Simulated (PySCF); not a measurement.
Compound: BiMe2Et, C4H11Bi.
Bonds: Bi1–C2, Bi1–C6, Bi1–C10, C10–C11. Hydrogens: H3, H4, H5 on C2; H7, H8, H9 on C6; H12, H13 on C10; H14, H15, H16 on C11.

Method: PBE0-D3(BJ)/def2-SVP geometry optimisation, gas phase, def2 core potentials past Kr (PySCF 2.14.0); density fitting, grid level 1; the optimiser is geomeTRIC in internal coordinates, started from a GFN2-xTB structure with every atom displaced at random (about 0.03 Å).

Geometry at step 1:
```
atom  x, y, z in Å
Bi1     0.3180    0.6556    1.0546
C2      2.1872    0.6432   -0.2651
H3      2.8310    1.4981   -0.0048
H4      1.9403    0.7138   -1.3375
H5      2.7426   -0.2923   -0.0978
C6     -0.6582    2.2387   -0.1902
H7     -1.7346    2.2580    0.0308
H8     -0.4619    1.9715   -1.2358
H9     -0.2037    3.2098    0.0506
C10    -0.7174   -1.0464   -0.1160
C11    -1.0929   -2.2439    0.7550
H12    -0.0133   -1.3279   -0.9146
H13    -1.6020   -0.6270   -0.6097
H14    -1.5817   -3.0344    0.1622
H15    -0.2031   -2.6948    1.2227
H16    -1.7848   -1.9560    1.5619
```

Q: What forces act on the atoms?

A: 
```tsv
atom	Fx (eV/Å)	Fy (eV/Å)	Fz (eV/Å)
Bi1	0.187	-0.452	0.037
C2	0.065	-0.004	-0.088
H3	-0.029	-0.064	0.069
H4	-0.164	-0.016	0.127
H5	0.000	0.043	0.061
C6	-0.001	0.170	-0.032
H7	0.009	0.047	-0.110
H8	-0.152	0.125	-0.088
H9	-0.069	0.036	-0.078
C10	0.129	-0.243	0.196
C11	0.198	0.271	-0.191
H12	0.026	-0.022	0.025
H13	-0.122	0.192	-0.007
H14	-0.039	-0.026	0.003
H15	-0.026	-0.019	0.050
H16	-0.013	-0.040	0.026
```

The largest, 0.49 eV/Å, acts on Bi1; the rms over all components is 0.124 eV/Å. The forces sum to zero within rounding, as they must for an isolated molecule in no field.

Q: Give the force on Bi1 in Eh/bohr and in nN.

A: 0.491 eV/Å ÷ 51.422 = 0.00954 Eh/bohr, and 0.491 eV/Å × 1.602 = 0.79 nN.

Q: How far is this geometry from the end of the optimisation?

A: 0.069 eV above it, and 0.639 Å rms away after alignment. The bonds farthest from their final lengths, with half the difference of the two atoms' forces along the bond (positive lengthens):

```csv
bond,now (Å),final (Å),force along bond (eV/Å)
Bi1–C6,2.238,2.274,+0.28
Bi1–C10,2.311,2.287,-0.10
Bi1–C2,2.288,2.275,-0.02
C10–C11,1.528,1.517,-0.32
C10–H13,1.096,1.102,+0.23
C2–H4,1.103,1.099,-0.08
```

The angle farthest from its final value is Bi1–C2–H4, 112.2° against 109.0°.

Of the 4 listed bonds off by 0.010 Å or more, this force points towards the final length in 4.

What follows is the cost of the whole optimisation. Time: 3.1 min wall; peak memory 0.60 GiB. Hardware: one thread of an Arm Neoverse V1, shared host with 32 logical CPUs at a one-minute load of 28.
